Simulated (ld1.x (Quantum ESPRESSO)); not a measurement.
**Pu (Z = 94): one change to a TM semilocal potential, before and after**

* Element: plutonium
* Generator: ld1.x (Quantum ESPRESSO) 7.5
* Type: norm-conserving Troullier–Martins (semilocal form)
* Functional: LDA (PZ)
* Relativity: scalar-relativistic
* Frozen core: [Xe] 4f14 5d10
* Valence charge: 16
* Reference configuration: 5f6 6s2 6p6 6d0 7s2 7p0
* Partial waves: 6s (bound): rc 1.40 bohr; 6d (bound, empty): rc 4.15 bohr; 5f (bound): rc 1.00 bohr; 6p (bound): rc 2.05 bohr
* Local potential: the p channel
* Core correction: none

Occupied shells without a wave of their own: 7s. They enter only through the test configuration that unscreens the potential.

All-electron outer shells of the reference configuration (LDA (PZ), scalar-relativistic, ld1.x):

```
shell  level (eV)  outermost node (bohr)  outermost maximum (bohr)
   5p     -222.98                   0.39                      0.67
   5d     -106.01                   0.41                      0.76
   6s      -49.25                   0.75                      1.29
   6p      -22.54                   0.85                      1.56
   7s       -4.04                   1.69                      3.43
   5f       -2.13                   0.42                      0.99
   6d       -1.49                   1.03                      2.48
   7p       -1.03                   2.18                      5.11
```

Change: wave 5f (bound): rc 1.00 bohr becomes 5f (bound): rc 0.86 bohr.

Cutoffs: the cutoffs (Ry, on a coarse ladder) from which the occupation-weighted sum of valence levels, in a spherical-Bessel basis at the reference potential, stays within 10 and 1 mRy of its value at 400 Ry; they do not see the model core or the augmentation charge, which bear on the density cutoff. Errors are all-electron minus pseudo energies relative to the spin-unpolarised reference configuration.

**Question.** How do hardness, ghosts and transferability respond?

**Answer.** The potential gets harder (180 Ry and 230 Ry → 260 Ry and 300 Ry); the errors of the 8 common tests hardly move; neither file shows a bound ghost at the reference potential, the only one tested. A smaller radius makes the pseudo-wave follow the all-electron one further in, where it bends more sharply, so more plane waves are needed. A semilocal file is local in each channel, so a ghost entry of none says nothing of the separable form that plane-wave codes build from it.

```tsv
quantity	base	changed
cutoff, loose	180 Ry	260 Ry
cutoff, tight	230 Ry	300 Ry
loose cutoff by channel (10 mRy a level)	s 50 Ry, f 140 Ry, p 21 Ry	s 50 Ry, f 230 Ry, p 21 Ry
bound ghosts	none	none
largest miss of a reference level, eV	0.06	0.06
tests counted (converged, no solver errors)	8 of 9	8 of 9
error for 5f6 6s2 6p6 6d0 7s1 7p0, meV [ΔE 6.58 eV]	-80	-80
error for 5f6 6s2 6p6 6d0 7s0 7p0, meV [ΔE 18.56 eV]	-208	-208
error for 5f5 6s2 6p6 6d0 7s0 7p0, meV [ΔE 40.46 eV]	-266	-257
error for 5f6 6s2 6p6 6d0 7s1.5 7p0, meV [ΔE 2.64 eV]	-35	-35
error for 5f5 6s2 6p6 6d0 7s2 7p0, meV [ΔE 7.33 eV]	+56	+63
error for 5f5 6s2 6p6 6d1 7s1 7p0, meV [ΔE 8.96 eV]	-106	-99
error for 5f6 6s2 6p6 6d0 7s2 7p0 (spin-polarised), meV [ΔE -4.05 eV]	+4538	+4501
error for 5f6 6s2 6p6 6d0 7s1 7p0 (spin-polarised), meV [ΔE 2.06 eV]	+4619	+4582
s: phases at 4.48 bohr within 0.05 rad from the reference energy up to (Ry; the scan ends near 5)	n/a	n/a
p: phases at 4.48 bohr within 0.05 rad from the reference energy up to (Ry; the scan ends near 5)	1.9	1.9
d: phases at 4.48 bohr within 0.05 rad from the reference energy up to (Ry; the scan ends near 5)	0.8	0.8
f: phases at 4.48 bohr within 0.05 rad from the reference energy up to (Ry; the scan ends near 5)	to the end of the scan	n/a
```

Base: Tests not counted: 5f6 6s2 6p6 6d0 7s1 7p1 (pseudo-atom not self-consistent, printed error -1246 eV). The 7s level has no wave, so the channel is fitted at the deeper level alone: the likely source of the large errors. Changed file: Tests not counted: 5f6 6s2 6p6 6d0 7s1 7p1 (solver errors, printed error -13.9 eV). The 7s level has no wave, so the channel is fitted at the deeper level alone: the likely source of the large errors.

The phases are scanned on a grid, which can step over a narrow ghost, so a range of agreement may be shorter than given.

Of two timed runs behind this, the shorter took 9.9 s of wall time and the longer 11 s, on one thread (processor not recorded).
